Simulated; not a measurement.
The radon ion Rn2+, configuration [Hg] 6p3 5f1 (not the ground configuration).

Method: Dirac Kohn-Sham, PBEsol, spin-unpolarised, spherical densities, point nucleus; open shells fill j = l - 1/2 first; computed with a radial shooting solver on a logarithmic mesh with Libxc functionals.

Energy parts (eV):
| part | energy |
|---|---|
| total | -642556.06 |
| kinetic | 762727.26 |
| electron-nucleus | -1636876.23 |
| Hartree | 242954.54 |
| exchange-correlation | -11361.62 |

Orbitals (lengths in bohr, moments of r in powers of bohr):
orbital,occ.,eigenvalue (eV),<1/r>
1s1/2,2,-98444.60,109.5
2s1/2,2,-17926.26,27.29
2p1/2,2,-17245.00,27.21
2p3/2,4,-14494.70,21.08
3s1/2,2,-4411.467,9.980
3p1/2,2,-4103.269,9.882
3p3/2,4,-3481.241,8.271
3d3/2,4,-2982.398,8.174
3d5/2,6,-2852.188,7.829
4s1/2,2,-1067.386,4.257
4p1/2,2,-931.7597,4.146
4p3/2,4,-775.3019,3.589
4d3/2,4,-556.2630,3.400
4d5/2,6,-527.1243,3.279
4f5/2,6,-241.0945,2.975
4f7/2,8,-234.0513,2.929
5s1/2,2,-222.0273,1.824
5p1/2,2,-172.8748,1.707
5p3/2,4,-140.0502,1.503
5d3/2,4,-69.7346,1.252
5d5/2,6,-65.2841,1.207
5f5/2,1,-7.0743,0.4204
5f7/2,0,-6.9744,0.4079
6s1/2,2,-41.7158,0.7245
6p1/2,2,-29.4071,0.6260
6p3/2,1,-24.9099,0.5536

The highest occupied level is 5f5/2 at -7.074 eV. The density falls to 0.001 e/bohr^3 at r = 4.24 bohr. Summed over all electrons, <r^2> = 62.52 bohr^2, which gives a Langevin (diamagnetic) susceptibility term of -49.5 x 10^-6 cm^3/mol.

Cost: the calculation behind this needed 0.23 s of wall time on one thread (processor not recorded).
